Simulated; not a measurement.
Computed with an electronic-structure code on PBE0-D4/def2-TZVP structures; ΔE is electronic, products minus reactants. CBS: MP2 limit from def2 TZ/QZ plus the TZ coupled-cluster correction, frozen cores. This one scheme is used for every species. Functionals use def2-TZVPP. One conformer a species, not always the lowest.

Reaction (hydrogenolysis of a B–O bond): `OBNCS` + H₂ → `BNCS` + H₂O

```json
{"level": "ωB97M-V", "ΔE (kcal/mol)": "21.8"}
{"level": "MP2/def2-QZVPP", "ΔE (kcal/mol)": "21.5"}
```

Q: What does CCSD(T)/CBS give? (Best estimate.)

A: the program gave: +20.4 kcal/mol. The listed levels differ from it by 1.4, 1.1 kcal/mol.

Largest T1 diagnostic among the species: 0.013.

The D4 term adds +1.8 kcal/mol with B3LYP and +0.9 kcal/mol with PBE0; it sums over pairs of atoms, weighted by their polarisabilities, and B3LYP, whose exchange is more repulsive, gets the larger term. In def2-TZVPP, CCSD(T) changes the Hartree–Fock value by +2.7 kcal/mol (the triples alone add +0.9 kcal/mol) and MP2 changes it by +3.7 kcal/mol.

B3LYP here is the variant with VWN-RPA as its local correlation; programs differ in this.

CCSD(T)/CBS has its own doubt, a few kJ/mol and more with outer-core shells, so smaller differences from it don't rank the levels.

Wall-clock times of runs on species here (2 to 11 atoms): B97M-V/def2-TZVPP single point (3 runs), 0.15 to 13 s each on 2 threads; CCSD(T)/def2-TZVPP single point (4 runs), 0.1 s to 1.8 min each on 2 to 4 threads. They ran on Arm Neoverse V2 or Intel Xeon Platinum 8375C (where recorded). Some hosts were shared with other jobs. The program was a development build.
